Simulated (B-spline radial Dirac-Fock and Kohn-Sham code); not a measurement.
## Radiative decay of the 2p1/2 hole in Cm

System: the free curium atom, [Rn] 5f7 6d1 7s2.

These are calculated numbers from an atomic code on a B-spline grid; the model is independent-particle radiative and Coulomb Auger rates from relativistic LDA hole-state orbitals, with Dirac-Fock energies.

```tsv
line	multipole	energy (eV)	width (meV)	share (%)	tabulated share (%)
L2-M1	E1	17306.6	111	2.11	2.16
L2-M3	E2	18805.3	6.13	0.117	–
L2-M4	E1	19425.1	3960	75.5	75.3
L2-N1	E1	21960.5	30.7	0.586	0.596
L2-N3	E2	22438.6	1.91	0.0365	–
L2-N4	E1	22727.7	923	17.6	17.7
L2-N6	E2	23163.8	6.48	0.124	–
L2-O1	E1	23262.5	8.32	0.159	–
L2-O4	E1	23522.7	194	3.70	3.67
L2-P1	E1	23596.9	1.73	0.0330	–
L2-P4	E1	23656.2	1.56	0.0298	–
```

The listed lines hold 99.9 % of the radiative rate. The radiative width is 5.24 eV in the length form and 5.38 eV in the velocity form; the two differ because the transition energies are not eigenvalue differences of the potential that gave the orbitals. Tabulated shares: Scofield radiative rates as tabulated in xraylib 4.2.
